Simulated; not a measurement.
The numbers below are computed, except where a source is named.
Q: The americium ion Am8+, 87 electrons, occupied as [Rn] 5f1 (not the ground configuration). Code: a radial shooting solver on a logarithmic mesh with Libxc functionals. Model: Dirac Kohn-Sham, PBE, spin-unpolarised, spherical densities, finite nucleus; open shells are shared between the two j in proportion to 2j + 1; Fermi nuclear charge, rms radius 5.9048 fm. Some entries of the table are withheld. Estimate them.

| orbital | occ. | eigenvalue (hartree) | r(max) (bohr) | <1/r> (bohr^-1) |
|---|---|---|---|---|
| 1s1/2 | 2 | -4601.111 | 0.007664 | 129.8 |
| 2s1/2 | 2 | -873.7562 | 0.04623 | 33.06 |
| 2p1/2 | 2 | -844.6824 | 0.03266 | (1) |
| 2p3/2 | 4 | -679.5470 | 0.04199 | (2) |
| 3s1/2 | 2 | -226.3852 | 0.1307 | 11.99 |
| 3p1/2 | 2 | -212.9006 | 0.1206 | 11.91 |
| 3p3/2 | 4 | -174.5311 | 0.1391 | 9.417 |
| 3d3/2 | 4 | -153.0182 | 0.1067 | 9.320 |
| 3d5/2 | 6 | -145.3757 | 0.1115 | 8.833 |
| 4s1/2 | 2 | -62.21011 | 0.2902 | 5.148 |
| 4p1/2 | 2 | (3) | 0.2857 | 5.042 |
| 4p3/2 | 4 | (4) | 0.3211 | 4.186 |
| 4d3/2 | 4 | -35.97209 | 0.3083 | (5) |
| 4d5/2 | 6 | -34.11912 | 0.3183 | (6) |
| 4f5/2 | 6 | -21.12932 | 0.2685 | 3.585 |
| 4f7/2 | 8 | -20.63221 | 0.2729 | 3.521 |
| 5s1/2 | 2 | -17.52659 | 0.5970 | 2.319 |
| 5p1/2 | 2 | -15.04406 | 0.6115 | 2.212 |
| 5p3/2 | 4 | -12.49380 | 0.6822 | 1.898 |
| 5d3/2 | 4 | -8.79954 | 0.7275 | 1.694 |
| 5d5/2 | 6 | -8.40477 | 0.7494 | 1.632 |
| 6s1/2 | 2 | -5.81883 | 1.210 | 1.068 |
| 6p1/2 | 2 | -4.97121 | 1.288 | (7) |
| 6p3/2 | 4 | -4.37844 | 1.433 | (8) |
| 5f5/2 | 0.428571 | -4.30078 | 0.8823 | (9) |
| 5f7/2 | 0.571429 | -4.23434 | 0.8954 | (10) |
| 6d3/2 | 0 | -3.21801 | 1.665 | 0.7321 |
| 6d5/2 | 0 | -3.13590 | 1.710 | 0.7122 |
| 7s1/2 | 0 | -2.73934 | 2.341 | (11) |
| 7p1/2 | 0 | -2.42102 | 2.528 | 0.5203 |
| 7p3/2 | 0 | -2.22452 | 2.750 | 0.4767 |

A: 
(1) 2p1/2 <1/r> (bohr^-1): 33.07
(2) 2p3/2 <1/r> (bohr^-1): 23.65
(3) 4p1/2 eigenvalue (hartree): -56.02583
(4) 4p3/2 eigenvalue (hartree): -45.84944
(5) 4d3/2 <1/r> (bohr^-1): 4.009
(6) 4d5/2 <1/r> (bohr^-1): 3.838
(7) 6p1/2 <1/r> (bohr^-1): 0.9874
(8) 6p3/2 <1/r> (bohr^-1): 0.8697
(9) 5f5/2 <1/r> (bohr^-1): 1.252
(10) 5f7/2 <1/r> (bohr^-1): 1.232
(11) 7s1/2 <1/r> (bohr^-1): 0.5610

The run behind this took 0.26 s of wall time on one thread (processor not recorded).
